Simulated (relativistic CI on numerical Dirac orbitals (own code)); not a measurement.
Inner-shell lines of Lu⁶⁴⁺

Calculated at this level of theory: Dirac-Coulomb-Breit CI, KLI orbitals optimised for each configuration, QED by a radiative potential, valence Slater integrals scaled by 0.85 (own radial code, finite nucleus).

Configuration list: 1s2 2s2 2p3, 1s 2s2 2p4, 1s 2s2 2p3 3p, 1s2 2s 2p4, 1s 2s 2p5, 1s 2s 2p4 3p. Levels of other configurations are missing.

The table holds the strongest lines. The upper levels have an inner-shell vacancy. Auger decay, open to those above the ionisation limit, is not computed, and radiative decays to configurations outside the model are missing too. Absolute energies can be off by a few tenths of a per cent, and at this charge the scaling can make term splittings too narrow, so close lines can change order. LS names give the leading component, which can be well under half, for lower levels too. Brackets number the levels in order of energy.

```tsv
λ (Å)	Upper	Lower	A (s⁻¹)	gA (s⁻¹)
0.232154	1s 2s 2p5 4P°_5/2 [21]	1s2 2s 2p4 2D_5/2 [10]	6.45e+15	3.87e+16
0.232059	1s 2s2 2p4 4P_5/2 [14]	1s2 2s2 2p3 2D°_5/2 [3]	6.78e+15	4.07e+16
0.23201	1s 2s 2p5 4P°_5/2 [21]	1s2 2s 2p4 4P_3/2 [9]	7.78e+15	4.67e+16
0.231979	1s 2s2 2p4 4P_5/2 [14]	1s2 2s2 2p3 4S°_3/2 [2]	8.02e+15	4.81e+16
0.231941	1s 2s2 2p4 2S_1/2 [16]	1s2 2s2 2p3 2P°_1/2 [4]	1.51e+16	3.02e+16
0.231924	1s 2s 2p5 4P°_3/2 [27]	1s2 2s 2p4 4P_1/2 [13]	9.87e+15	3.95e+16
0.231903	1s 2s2 2p4 2D_5/2 [18]	1s2 2s2 2p3 2P°_3/2 [8]	1.01e+16	6.04e+16
0.231843	1s 2s2 2p4 2P_3/2 [15]	1s2 2s2 2p3 2D°_5/2 [3]	1.24e+16	4.95e+16
0.22712	1s 2s 2p5 2P°_3/2 [22]	1s2 2s 2p4 2S_1/2 [6]	7.22e+15	2.89e+16
0.227098	1s 2s2 2p4 4P_5/2 [14]	1s2 2s2 2p3 2P°_3/2 [1]	4.71e+15	2.82e+16
0.227027	1s 2s 2p5 4P°_5/2 [21]	1s2 2s 2p4 4P_5/2 [5]	1.33e+16	7.96e+16
0.226938	1s 2s 2p5 2P°_1/2 [23]	1s2 2s 2p4 2P_3/2 [7]	2.36e+16	4.71e+16
0.226936	1s 2s 2p5 2P°_1/2 [23]	1s2 2s 2p4 2S_1/2 [6]	8.78e+15	1.76e+16
0.226899	1s 2s2 2p4 2P_1/2 [19]	1s2 2s2 2p3 2P°_1/2 [4]	9.30e+15	1.86e+16
0.226891	1s 2s2 2p4 2P_3/2 [15]	1s2 2s2 2p3 2P°_3/2 [1]	2.69e+16	1.08e+17
0.226815	1s 2s2 2p4 4P_3/2 [17]	1s2 2s2 2p3 2D°_5/2 [3]	7.55e+15	3.02e+16
0.226812	1s 2s2 2p4 2D_5/2 [18]	1s2 2s2 2p3 2D°_5/2 [3]	1.30e+16	7.83e+16
0.226796	1s 2s2 2p4 2S_1/2 [16]	1s2 2s2 2p3 2P°_3/2 [1]	1.36e+16	2.73e+16
0.226758	1s 2s2 2p4 2D_3/2 [20]	1s2 2s2 2p3 2P°_1/2 [4]	7.88e+15	3.15e+16
0.226757	1s 2s 2p5 2P°_3/2 [22]	1s2 2s 2p4 4P_5/2 [5]	1.95e+16	7.81e+16
0.226754	1s 2s 2p5 4P°_3/2 [27]	1s2 2s 2p4 2D_5/2 [10]	2.06e+16	8.25e+16
0.226739	1s 2s2 2p4 4P_3/2 [17]	1s2 2s2 2p3 4S°_3/2 [2]	7.75e+15	3.10e+16
0.226718	1s 2s 2p5 2P°_3/2 [24]	1s2 2s 2p4 2P_3/2 [7]	1.27e+16	5.10e+16
0.226636	1s 2s 2p5 4P°_1/2 [26]	1s2 2s 2p4 4P_3/2 [9]	2.37e+16	4.75e+16
0.226634	1s 2s2 2p4 2P_1/2 [19]	1s2 2s2 2p3 4S°_3/2 [2]	2.23e+16	4.46e+16
0.22657	1s 2s2 2p4 2D_3/2 [20]	1s2 2s2 2p3 2D°_5/2 [3]	1.43e+16	5.74e+16
0.226511	1s 2s2 2p4 4P_1/2 [25]	1s2 2s2 2p3 2P°_3/2 [8]	2.77e+16	5.54e+16
0.226493	1s 2s2 2p4 2D_3/2 [20]	1s2 2s2 2p3 4S°_3/2 [2]	6.98e+15	2.79e+16
0.197359	1s 2s 2p4 3p 4D°_7/2 [51]	1s2 2s 2p4 4P_5/2 [5]	2.13e+15	1.70e+16
0.197037	1s 2s2 2p3 3p 2F_7/2 [41]	1s2 2s2 2p3 2D°_5/2 [3]	2.22e+15	1.78e+16
0.196165	1s 2s 2p4 3p 4P°_5/2 [84]	1s2 2s 2p4 4P_5/2 [5]	3.67e+15	2.20e+16
0.196022	1s 2s2 2p3 3p 4P_5/2 [35]	1s2 2s2 2p3 2P°_3/2 [1]	2.68e+15	1.61e+16
0.195813	1s 2s2 2p3 3p 2D_5/2 [69]	1s2 2s2 2p3 2D°_5/2 [3]	2.91e+15	1.75e+16
0.195783	1s 2s2 2p3 3p 4P_5/2 [66]	1s2 2s2 2p3 4S°_3/2 [2]	3.44e+15	2.06e+16
0.195719	1s 2s2 2p3 3p 2F_7/2 [73]	1s2 2s2 2p3 2D°_5/2 [3]	3.25e+15	2.60e+16
```

Timing: the calculation behind this took 0.44 s of wall time on one thread (processor not recorded).
